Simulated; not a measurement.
Question: These are the eigenvalues of the occupied orbitals of an atom or ion with whole-number occupations (eV). Calculated with a radial shooting solver on a logarithmic mesh with Libxc functionals: scalar-relativistic Kohn-Sham, PBE, spin-polarised, spherical densities, finite nucleus; Fermi nuclear charge, rms radius of each element as measured or else 0.836 A^(1/3) + 0.57 fm.

1s up: -110167.5
1s down: -110128.7
2s up: -26608.38
2s down: -26542.45
2p up: -23840.37
2p down: -23765.17

Which element is it, and in what charge state? The configuration may be excited. Open shells, if any, are filled with parallel spins first.

Answer: Z = 87, francium, charge +79: Fr79+ in [He] 2s2 2p4. The list shows which subshells hold electrons but not how many an open one holds; the 1s level, -4048.6 hartree, gives Z - s = 90.0 by -(Z - s)^2/2, which with screening and relativity narrows Z to a few neighbours, and the depths of the outer levels then fix element, charge and occupations together.

Run time: the run behind this took 0.08 s on one thread (processor not recorded).
